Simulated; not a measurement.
Computed with an electronic-structure code on PBE0-D4/def2-TZVP structures; ΔE is electronic, products minus reactants. CBS: MP2 limit from def2 TZ/QZ plus the TZ coupled-cluster correction, frozen cores. This one scheme is used for every species. DFT in def2-TZVPP. Triplets are unrestricted, without spin–orbit coupling. Each species was taken in one conformer, which may not be the lowest.

`CC(C)O[SiH2]Cl` → `CCO[SiH2]Cl` + `[CH2]` (triplet)  (formal loss of a carbene)

CCSD(T)/CBS gives +452.0 kJ/mol.

Q: Another level gave +447.2 kJ/mol. Which?
A. ωB97M-V/def2-TZVPP
B. PBE0-D4/def2-TZVPP
C. HF/def2-TZVPP
D. CCSD(T)/def2-TZVPP

A: B. PBE0-D4 447.2, HF/def2-TZVPP 298.2, ωB97M-V 453.7, CCSD(T)/def2-TZVPP 440.7 kJ/mol.

Largest T1 diagnostic among the species: 0.011.

From PBE to PBE0 (25 % exact exchange), in def2-TZVPP and without D4, ΔE moves by −6.9 kJ/mol. The D4 term adds +14.4 kJ/mol with B3LYP and +8.0 kJ/mol with PBE0; it sums over pairs of atoms, weighted by their polarisabilities, and B3LYP, whose exchange is more repulsive, gets the larger term. In def2-TZVPP, CCSD(T) changes the Hartree–Fock value by +142.5 kJ/mol (the triples alone add +12.2 kJ/mol) and MP2 changes it by +156.0 kJ/mol.

B3LYP here is the variant with VWN-RPA as its local correlation; programs differ in this.

CCSD(T)/CBS has its own doubt, a few kJ/mol and more with outer-core shells, so smaller differences from it don't rank the levels.

Wall times of runs on species here (3 to 15 atoms): PBE0-D4/def2-TZVPP single point (3 runs), 0.5 to 9.5 s each on 2 to 4 threads, plus one NVIDIA H100 GPU for one of the runs; PBE0-D4/def2-TZVP vibrational analysis (2 runs), 1.9 s to 5.1 min each on 2 to 4 threads. They ran on AMD EPYC 7R13 or Arm Neoverse N1. The hosts and some GPUs were shared, and the program was a development build.
